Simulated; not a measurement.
Reactions of CH₈N₂Si, SMILES `CN[SiH2]N`.

Isolated molecules relaxed with PBE0-D4/def2-TZVP; ΔE leaves out vibrations. CBS: MP2 limit from def2 TZ/QZ plus the TZ coupled-cluster correction, frozen cores. This one scheme is used for every species. Functionals use def2-TZVPP. def2 core potentials past Kr. For Ge, In outer-core shells are correlated without core-valence functions, which leaves a few kJ/mol of doubt a bond. Scalar relativity is left out up to krypton. Each species was taken in one conformer, which may not be the lowest. Close contacts that the SMILES don't draw, and that count in the energies: In···N 2.39 Å in `N[SiH2][NH][InH2]`.

```tsv
reaction	CCSD(T)/CBS(def2) (kcal/mol)
`CN[SiH2]N` + `CN([SiH3])[SiH2]F` → `CN[SiH](N)[SiH3]` + `CN[SiH2]F`	13.9
`CN[SiH2]N` + `[SiH3]SC[SiH2]Cl` → `N[SiH2]CS[SiH3]` + `CN[SiH2]Cl`	-2.0
`CN[SiH2]N` + `CBNC` → `CN[SiH2]NC` + `CBN`	2.0
`CN[SiH2]N` + `N=C([SiH3])CCl` → `CN[SiH2]CCl` + `N=C(N)[SiH3]`	?
`CN[SiH2]N` + `CCCCS` → `CCCCCS` + `N[SiH2]N`	-9.8
`CN[SiH2]N` + `C=N[SiH2]O[SiH3]` → `C=N[SiH2]NC` + `N[SiH2]O[SiH3]`	-0.3
`CN[SiH2]N` + `[CH3][GeH2][C]#CF` → `CN[SiH](N)F` + `C#[C][GeH2][CH3]`	?
`CN[SiH2]N` + `[NH2][InH2]` → `N[SiH2][NH][InH2]` + CH₃NH₂	-9.3
`CN[SiH2]N` + `CB(C)[SiH3]` → `CN[SiH3]` + `CB(C)[SiH2]N`	7.1
`CN[SiH2]N` + `C=N[CH](F)[GeH3]` → `C=NC(F)[SiH2]N` + `C[NH][GeH3]`	?
```

Fill in the missing values. (Best estimate.)

The program gave: `CN[SiH2]N` + `N=C([SiH3])CCl` → `CN[SiH2]CCl` + `N=C(N)[SiH3]`: +13.4 kcal/mol; `CN[SiH2]N` + `[CH3][GeH2][C]#CF` → `CN[SiH](N)F` + `C#[C][GeH2][CH3]`: -73.8 kcal/mol; `CN[SiH2]N` + `C=N[CH](F)[GeH3]` → `C=NC(F)[SiH2]N` + `C[NH][GeH3]`: +8.1 kcal/mol.

Largest T1 diagnostic: 0.016, for `[NH2][InH2]`.

Wall times of runs on species here (6 to 18 atoms): PBE0-D4/def2-TZVPP single point (31 runs), 1.1 to 7 s each on 2 to 4 threads, plus one NVIDIA H100 GPU for 4 of the runs; PBE0-D4/def2-TZVP vibrational analysis (20 runs), 25 s to 4.7 min each on 2 to 4 threads. They ran on various AMD EPYC, Arm Neoverse and Intel Xeon processors (where recorded). Some hosts and some GPUs were shared, and the program was a development build.
